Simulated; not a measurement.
**Which method gave which barrier?**

Saddle point of C₃H₁₂InNSi, closed shell (C₃H₁₂InNSi ([CH3][N]([CH3])[In]([CH3])[SiH3]) → CH₃In ([CH3][In]) + C₂H₅N (C=NC) + SiH₄; bonds formed: Si2–H6; bonds broken: In1–Si2, In1–N3, C5–H6), PBE0-D4/def2-TZVP structure:

In1  (-1.362, -0.085, 0.043)
Si2  (0.111, 2.240, 1.242)
N3  (0.743, -0.768, -0.472)
C4  (1.331, -1.605, 0.562)
C5  (1.468, 0.286, -0.799)
H6  (0.921, 1.408, 0.070)
C7  (-2.747, -1.128, -1.304)
H8  (0.323, 1.579, 2.559)
H9  (1.121, 3.353, 1.173)
H10  (-1.175, 2.995, 1.255)
H11  (1.559, -1.045, 1.478)
H12  (0.648, -2.418, 0.822)
H13  (2.263, -2.055, 0.203)
H14  (2.517, 0.355, -0.503)
H15  (1.202, 0.825, -1.708)
H16  (-3.785, -0.865, -1.093)
H17  (-2.516, -0.864, -2.339)
H18  (-2.622, -2.208, -1.190)
(Å)

Basis: def2-TZVPP, with def2-QZVPP for the basis limit; cores frozen in the correlated methods. Filled d shells of the heavier atoms are correlated. Core potentials replace the inner electrons of the atoms past krypton. The def2 sets are not built for correlating such inner shells, so the correlated values are less sure here. Extrapolation: Hartree–Fock as exp(−7.88 √X), correlation as X^−2.97. Four methods, as single points on the PBE0-D4 structures, gave these electronic barriers from the start structure: 158.8, 193.8, 205.5, 278.9 kJ/mol.

Question: The methods were, in alphabetical order, HF, MP2, PBE-D4, PBE0-D4. Which gave which? (Judge from chemistry; the calculation decides.)

Answer: By the calculation: PBE-D4 158.8; PBE0-D4 193.8; MP2 205.5; HF 278.9 kJ/mol. For comparison, CCSD(T) at an estimated basis limit (MP2 extrapolated from triple and quadruple zeta, plus CCSD(T) − MP2 in triple zeta) gives 208.6 kJ/mol.

T1 diagnostic: at most 0.018.

Labels in which every atom is bracketed show which atoms are joined, not bond orders.

For scale, one of the runs: CCSD(T)/def2-TZVPP, 384 basis functions (an equivalent command: `dft run in.yaml --threads 3 --backend cuda`). The run took 73 s on 3 CPU threads and a share of one NVIDIA H100 (shared host), with 1.7 GiB of host memory at its peak.
